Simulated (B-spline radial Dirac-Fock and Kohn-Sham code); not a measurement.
## Atomic SCF run for Li

ΔSCF core binding energies without Breit or QED terms, calculated with a B-spline atomic structure program. Keys: rel is the Hamiltonian (dirac, or spin-free x2c and nr, where L3 and M5 stand for the whole 2p and 3d shells), method is hf or an exchange,correlation pair (spin-unpolarised, also for the hole states), nuc the nuclear model, radius_factor scales its radius, rmax is the box in bohr, h the logarithmic mesh step, order the B-spline order, points the quadrature points per cell, c_factor scales the speed of light, and damp, ndamp, maxit and tol steer the iteration. The run stops when the commutator error falls below 10·tol·max(1, Z/10), or the numerical noise floor, and the energy has settled to about 1e-8 Ha; the virial ratio is −V/T.

Input (task.json):

```json
{"items": [{"Z": 3, "q": 0, "cfg": [[1, 0, 2], [2, 0, 1]], "A": 7, "rrms": 2.444, "do": "settings", "holes": ["K", "L3", "M5"],
  "settings": [{"rel": "dirac", "method": "hf", "nuc": "fermi", "radius_factor": 1.0, "rmax": 45.0, "h": 0.3, "order": 8, "points": 10, "c_factor": 1.0, "maxit": 60, "damp": 0.8, "ndamp": 3, "tol": 1e-08}]}]}
```

Command: `python xray2_run.py task.json out`

Ground-state iterations:

```
iter   energy (Ha)        error
   1       -7.29884237  1.15e-01
   2       -7.43319473  7.55e-03
   3       -7.43331757  6.06e-03
   4       -7.43339529  4.86e-03
   5       -7.43353274  2.80e-04
   6       -7.43353309  1.35e-05
   7       -7.43353309  1.32e-07
```

The ground state converged in 7 iterations, with total energy -7.43353 Ha, virial ratio 1.99978 and highest orbital energy -5.34 eV. Holes are computed only in closed shells, and unreliable hole states are left out.
